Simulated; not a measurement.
Born–Oppenheimer molecular dynamics of C2H7NSi2 (12 atoms, charge 0, multiplicity 1). It starts from a relaxed structure.

The calculation used RHF/STO-3G.

- ensemble: NVT, Langevin thermostat
- time step: 0.25 fs
- steps asked: 223
- set temperature: 300 K
- friction: 0.01 /fs
- seed: 334552

First frame:

```xyz
12
Properties=species:S:1:pos:R:3
N -1.753 1.339 1.080
C -0.926 0.216 0.784
C -1.051 -1.057 0.506
Si 0.635 -0.525 0.344
Si 1.668 -0.174 -1.619
H -2.636 1.042 1.520
H -1.284 1.985 1.730
H -1.833 -1.793 0.448
H 1.533 -0.801 1.418
H 2.568 0.926 -1.525
H 2.424 -1.319 -1.999
H 0.732 0.104 -2.653
```

(1) How far do the bonds stretch over the last three quarters of this one trajectory? (Pairs bonded in most of those frames.)

Results:

(1) 
```tsv
bond	mean (Å)	spread (Å)	shortest	longest
N1–C2	1.421	0.015	1.40	1.46
N1–H6	1.031	0.009	1.02	1.05
N1–H7	1.030	0.007	1.01	1.04
C2–C3	1.309	0.014	1.28	1.34
C2–Si4	1.781	0.015	1.76	1.80
C3–Si4	1.774	0.014	1.75	1.80
C3–H8	1.077	0.026	1.03	1.12
Si4–Si5	2.253	0.033	2.20	2.29
Si4–H9	1.429	0.014	1.40	1.46
Si5–H10	1.428	0.022	1.39	1.46
Si5–H11	1.426	0.020	1.40	1.46
Si5–H12	1.424	0.022	1.38	1.47
```

Mean temperature of the second half: 205 K. The mean temperature of the second half is 32 % below the set value. A run of 0.056 ps of so small a system gives no equilibrium averages. Limits of this set-up: minimal basis.

The run took 9.4 min on 1 thread of Intel(R) Xeon(R) Processor @ 2.50GHz (Skylake/Cascade Lake), on a shared host, peak memory 0.097 GiB.
